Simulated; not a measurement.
Bk, 97 electrons, occupied as [Rn] 5f9 7s2. All-electron calculation, scalar-relativistic Kohn-Sham, PBEsol, spin-polarised, spherical densities, point nucleus; open shells are filled with parallel spins first (spin-orbit coupling, left out, can overturn this in heavy ions). Program: a radial shooting solver on a logarithmic mesh with Libxc functionals.

Unscreened Slater integrals over Kohn-Sham orbitals (hartree). They are taken over the spin-up orbitals.

integral,value
"F0(7s,7s)",0.23096
"F0(7s,5f)",0.29474
"G3(7s,5f)",0.016095
"F0(7s,6p)",0.28741
"G1(7s,6p)",0.026755
"F0(5f,5f)",0.74945
"F2(5f,5f)",0.36520
"F4(5f,5f)",0.23640
"F6(5f,5f)",0.17286
"F0(5f,6p)",0.60299
"F2(5f,6p)",0.26582
"G2(5f,6p)",0.17977
"G4(5f,6p)",0.13101
"F0(6p,6p)",0.53783
"F2(6p,6p)",0.29249

Derived for the open shells (J is the average intra-shell exchange parameter used in DFT+U). 5f: F4/F2 = 0.647, F6/F2 = 0.473, J = (286 F2 + 195 F4 + 250 F6)/6435 = 0.03011 hartree.

The run behind this took 0.4 s of wall time on one thread (processor not recorded).
